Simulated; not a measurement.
Species: neutral nobelium. Configuration: [Rn] 5f12 6d2 7s2 (not the ground configuration).

Calculated with a radial shooting solver on a logarithmic mesh with Libxc functionals: Dirac Kohn-Sham, BLYP, spin-unpolarised, spherical densities, point nucleus; open shells fill j = l - 1/2 first.

Energy parts (Ry):
total: -73626.0913
kinetic: 97084.7369
electron-nucleus: -196499.2946
Hartree: 26958.5920
exchange-correlation: -1170.1256

Orbitals (lengths in bohr, moments of r in powers of bohr; r(90%) holds 90 % of the orbital's charge):
orbital,occ.,eigenvalue (Ry),<1/r>,<r^2>,<r^4>,r(90%)
1s1/2,2,-11026.36,151.4,0.0001915,1.095e-07,0.0217
2s1/2,2,-2145.417,39.23,0.002774,0.00001404,0.0762
2p1/2,2,-2073.746,39.00,0.001864,7.766e-06,0.0654
2p3/2,4,-1595.919,25.71,0.003020,0.00001798,0.0810
3s1/2,2,-558.9455,14.02,0.01808,0.0005001,0.185
3p1/2,2,-526.7067,13.87,0.01608,0.0004165,0.178
3p3/2,4,-413.6407,10.34,0.02210,0.0007650,0.207
3d3/2,4,-365.4223,10.24,0.01636,0.0004709,0.184
3d5/2,6,-344.1081,9.622,0.01792,0.0005551,0.191
4s1/2,2,-150.9338,5.999,0.08222,0.009673,0.386
4p1/2,2,-136.0505,5.871,0.08104,0.009616,0.387
4p3/2,4,-105.0795,4.662,0.1064,0.01642,0.441
4d3/2,4,-82.33540,4.491,0.1031,0.01623,0.442
4d5/2,6,-76.91973,4.271,0.1107,0.01864,0.458
4f5/2,6,-46.94826,4.038,0.09902,0.01690,0.448
4f7/2,8,-45.42586,3.956,0.1025,0.01803,0.455
5s1/2,2,-35.48647,2.732,0.3323,0.1541,0.768
5p1/2,2,-29.29692,2.613,0.3531,0.1768,0.796
5p3/2,4,-21.11274,2.147,0.4639,0.3057,0.913
5d3/2,4,-12.23580,1.931,0.5533,0.4574,1.01
5d5/2,6,-11.03179,1.841,0.5977,0.5352,1.05
6s1/2,2,-5.24910,1.147,1.572,3.553,1.68
6p1/2,2,-3.35139,1.023,1.937,5.603,1.89
6p3/2,4,-2.02124,0.8169,2.840,12.36,2.30
5f5/2,6,-1.18260,1.356,1.158,2.742,1.54
5f7/2,6,-0.99531,1.315,1.239,3.232,1.60
7s1/2,2,-0.38991,0.3704,13.21,280.3,5.05
6d3/2,2,-0.18109,0.4843,9.217,189.1,4.45
6d5/2,0,-0.12209,0.4345,11.83,330.8,5.09

The highest occupied level is 6d3/2 at -2.464 eV. Summed over all electrons, <r^2> = 90.23 bohr^2, which gives a Langevin (diamagnetic) susceptibility term of -71.5 x 10^-6 cm^3/mol. The density falls to 0.001 e/bohr^3 at r = 5.01 bohr.

Time and hardware: the calculation behind this took 0.25 s of wall time on one thread (processor not recorded).
